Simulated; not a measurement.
All-electron atom: Pb I in [Hg] 6p2. Calculated with a radial shooting solver on a logarithmic mesh with Libxc functionals: scalar-relativistic Kohn-Sham, PBE, spin-unpolarised, spherical densities, finite nucleus; Fermi nuclear charge, rms radius 5.5012 fm.

Normalised radial functions P(r) = r R(r), r in bohr:

```
   r/bohr * 5s, o 6s, + 6p (the largest magnitude, 1.31, reaches the edge; | marks zero, & curves that meet)
 0.001829                             +o *
 0.002129                             +o *
 0.002498                             +o  *
 0.002908                             +o  *
 0.003413                             +o  *
 0.003973                             +o  *
 0.004662                             + o  *
 0.005428                             + o  *
  0.00637                             + o  *
 0.007415                             + o  *
 0.008702                             + o  *
  0.01013                             |&  *
  0.01189                             |& *
  0.01384                             |& *
  0.01624                             o&
  0.01906                             &+
  0.02219                           *o|+
  0.02604                         *  o| +
  0.03031                        *  o | +
  0.03557                      *    o | +
  0.04141                      *   o  | +
   0.0486                      *    o |+
  0.05657                       *   o |+
  0.06639                          * o+
  0.07729                            +o*
   0.0907                            +| o  *
   0.1056                           + |  o    *
   0.1239                           + |   o     *
   0.1442                           + |  o      *
   0.1693                            +| o   *
   0.1971                             &
   0.2313                     *    o  |+
   0.2692                *       o    |  +
   0.3159              *         o    |  +
   0.3678                 *       o   |  +
   0.4316                          *  o+
   0.5065                            +|   o   *
   0.5897                          +  |      o          *
    0.692                        +    |       o                *
   0.8056                        +    |     o                    *
   0.9453                         +   | o                     *
    1.101                          o+ |                  *
    1.291                     o       | +         *
    1.503                o            |    + *
    1.764              o              |  *     +
    2.054             o               |*         +
     2.41               o             |*          +
    2.806                 o           *           +
    3.293                    o        *          +
    3.834                       o     *         +
    4.499                         o   *       +
    5.237                           o *     +
    6.146                            o*   +
    7.155                             &  +
    8.396                             &+
    9.775                             &+
    11.47                             &
```

5s: eigenvalue -144.04 eV, 4 radial nodes at r = 0.0187, 0.0755, 0.195, 0.451 bohr, <r> = 0.854 bohr, 90 % of the charge inside 1.22 bohr. 6s: eigenvalue -12.028 eV, 5 radial nodes at r = 0.0187, 0.0753, 0.194, 0.437, 1.01 bohr, <r> = 2.31 bohr, 90 % of the charge inside 3.41 bohr. 6p: eigenvalue -3.499 eV, 4 radial nodes at r = 0.0692, 0.199, 0.473, 1.18 bohr, <r> = 3.38 bohr, 90 % of the charge inside 5.21 bohr.

Time and hardware: the calculation behind this took 0.15 s (wall time) on one thread (processor not recorded).
